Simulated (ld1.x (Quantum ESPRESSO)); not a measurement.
Logarithmic derivatives: Cm, TM

```json
{"Element": "Cm", "Generator": "ld1.x (Quantum ESPRESSO) 7.5", "Type": "norm-conserving Troullier–Martins (Kleinman–Bylander form)", "Functional": "PBEsol", "Relativity": "scalar-relativistic", "Frozen core": "[Xe] 4f14 5d10 6s2", "Valence charge": "16", "Reference configuration": "5f6.5 6p6 6d1.5 7s2 7p0", "Partial waves": "7s (bound): rc 3.20 bohr; 6p (bound): rc 2.20 bohr; 5f (bound): rc 1.45 bohr; 6d (bound): rc 2.80 bohr", "Local potential": "the d channel", "Core correction": "a·sin(br)/r model core inside 0.70 bohr"}
```

The phase is arctan(r·u′/u) with u = r·R(r), unwrapped; energies in Ry, scanned from -4 to 5 Ry. A pole is an energy at which the radial function vanishes at the test radius. The pseudo phase is shifted by a multiple of π to meet the all-electron one at the reference energy, and phase errors are pseudo minus all-electron; the curves can meet again beyond the range given. Levels narrower than the energy grid can be missing from the lists of poles.

```json
{"channel": "s", "radius (bohr)": "3.51", "reference energy (Ry)": "-0.35", "poles, all-electron": "0.87", "poles, pseudo": "-0.88, 0.87, 4.68", "unbroken range about the reference energy with phases within 0.05 rad": "-0.8 to 2.2", "phase error 1 Ry above the reference energy (rad)": "+0.002"}
{"channel": "p", "radius (bohr)": "3.51", "reference energy (Ry)": "-2.00", "poles, all-electron": "-1.95, 2.19", "poles, pseudo": "-1.95, 1.96", "unbroken range about the reference energy with phases within 0.05 rad": "below 0.0", "phase error 1 Ry above the reference energy (rad)": "-0.002"}
{"channel": "d", "radius (bohr)": "3.51", "reference energy (Ry)": "-0.18", "poles, all-electron": "0.27, 4.25", "poles, pseudo": "0.27, 4.00", "unbroken range about the reference energy with phases within 0.05 rad": "below 1.5", "phase error 1 Ry above the reference energy (rad)": "-0.004"}
{"channel": "f", "radius (bohr)": "3.51", "reference energy (Ry)": "-0.64", "poles, all-electron": "-0.62, 2.60", "poles, pseudo": "-0.62, 2.81", "unbroken range about the reference energy with phases within 0.05 rad": "below 0.8", "phase error 1 Ry above the reference energy (rad)": "+0.007"}
```

Note: ghost state, extra bound levels that the all-electron valence spectrum of the same l lacks: s at -12.2 eV. A true bound ghost makes a file unfit for plane-wave use.

Phases in the d channel:

```csv
E (Ry),all-electron,pseudo
-4.00,1.425,1.425
-3.76,1.420,1.420
-3.52,1.415,1.415
-3.28,1.409,1.409
-3.04,1.402,1.402
-2.80,1.394,1.394
-2.56,1.385,1.385
-2.32,1.374,1.374
-2.08,1.361,1.361
-1.84,1.345,1.345
-1.60,1.325,1.325
-1.36,1.297,1.297
-1.12,1.257,1.256
-0.88,1.189,1.188
-0.64,1.047,1.046
-0.40,0.561,0.560
-0.16,-0.938,-0.938
0.08,-1.439,-1.440
0.32,-1.594,-1.595
0.56,-1.682,-1.684
0.80,-1.753,-1.757
1.04,-1.829,-1.837
1.28,-1.933,-1.951
1.52,-2.111,-2.155
1.76,-2.501,-2.635
2.00,-3.343,-3.567
2.24,-4.034,-4.148
2.48,-4.322,-4.382
2.72,-4.460,-4.498
2.96,-4.539,-4.568
3.20,-4.591,-4.616
3.44,-4.630,-4.652
3.68,-4.659,-4.680
3.92,-4.684,-4.705
4.16,-4.705,-4.727
4.40,-4.725,-4.749
4.64,-4.743,-4.771
4.88,-4.762,-4.794
```

Cost: the run behind this took 2.8 s of wall time on one thread (processor not recorded).
